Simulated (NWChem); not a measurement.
|  | SMILES | formula | geometry optimised at |
|---|---|---|---|
| A | [OH][Ca](<-[OH2])(<-[OH2])[Cl] | CaH5O3Cl | PBE0/def2-SVP |
| B | F[SiH](F)[SiH3] | Si2H4F2 | PBE-D3(BJ)/def2-SVP |
| C | FC1[Si@H](OC=1)N | C2H4FNOSi | PBE0/def2-SVP |
| D | O1C(O[SiH]1O)=O | CH2O4Si | PBE0/def2-SVP |

Task: Rank by lowest singlet excitation energy, lowest first, as NWChem gives it at PBE/6-31+G*, full TDDFT. Flexible species stand in one conformer each, which need not be the lowest.

Result: C (4.27 eV), A (4.61 eV), D (5.99 eV), B (6.42 eV)
